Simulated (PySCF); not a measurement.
Geometry:
| atom | x (Å) | y (Å) | z (Å) |
| --- | --- | --- | --- |
| C1 | 2.689 | 0.019 | 1.124 |
| Al2 | 0.879 | -0.007 | 0.378 |
| C3 | 0.147 | -0.783 | -1.281 |
| C4 | -1.226 | -0.089 | -1.343 |
| C5 | -1.824 | 0.078 | 0.065 |
| C6 | -0.822 | 0.761 | 1.015 |
| H7 | 2.694 | 0.173 | 2.215 |
| H8 | 3.248 | -0.905 | 0.904 |
| H9 | 3.269 | 0.850 | 0.683 |
| H10 | 0.723 | -0.679 | -2.214 |
| H11 | 0.011 | -1.873 | -1.132 |
| H12 | -1.106 | 0.916 | -1.789 |
| H13 | -1.937 | -0.624 | -1.997 |
| H14 | -2.785 | 0.619 | 0.007 |
| H15 | -2.069 | -0.927 | 0.457 |
| H16 | -0.818 | 1.855 | 0.837 |
| H17 | -1.085 | 0.633 | 2.077 |

Geometry: PBE0-D3(BJ)/def2-SVP; GIAO shifts from PySCF, gas phase, non-relativistic, averaged over equivalent atoms.

At PBE0/pcSseg-1 (164 basis functions, 59 s wall time on 1 thread of an Intel Xeon, shared host):
| atoms | δ (ppm) |
| --- | --- |
| C4/C5 | 30.2 |
| C3/C6 | 10.9 |
| C1 | -9.1 |
| Al2 | 259.9 |
| H12/H13/H14/H15 | 1.58 |
| H10/H11/H16/H17 | 0.11 |
| H7/H8/H9 | -0.08 |

Scale: TMS for $^{13}$C (σ = 184.41 ppm) and $^{1}$H (σ = 31.27 ppm); $^{27}$Al (σ = 489.28 ppm) vs AlH4- (reference shieldings calculated alike).

Predict the values at wB97X-D/pcSseg-1 on the same geometry.

## Answers


```json
{"atoms": "C4/C5", "δ at wB97X-D/pcSseg-1": "29.6", "change": "-0.6"}
{"atoms": "C3/C6", "δ at wB97X-D/pcSseg-1": "9.3", "change": "-1.6"}
{"atoms": "C1", "δ at wB97X-D/pcSseg-1": "-9.5", "change": "-0.4"}
{"atoms": "Al2", "δ at wB97X-D/pcSseg-1": "256.3", "change": "-3.6"}
{"atoms": "H12/H13/H14/H15", "δ at wB97X-D/pcSseg-1": "1.50", "change": "-0.08"}
{"atoms": "H10/H11/H16/H17", "δ at wB97X-D/pcSseg-1": "0.05", "change": "-0.06"}
{"atoms": "H7/H8/H9", "δ at wB97X-D/pcSseg-1": "-0.12", "change": "-0.04"}
```

References, each an isolated molecule treated in the same way: $^{13}$C (184.54 ppm) and $^{1}$H (31.38 ppm) vs TMS; $^{27}$Al (492.23 ppm) vs AlH4-.

The largest change is at Al2 (aluminium bonded to 3 C, in a 5-membered ring). Cost: 164 basis functions, 66 s wall time on 1 thread of an Intel Xeon, shared host. The order of the carbon signals is the same at both levels.
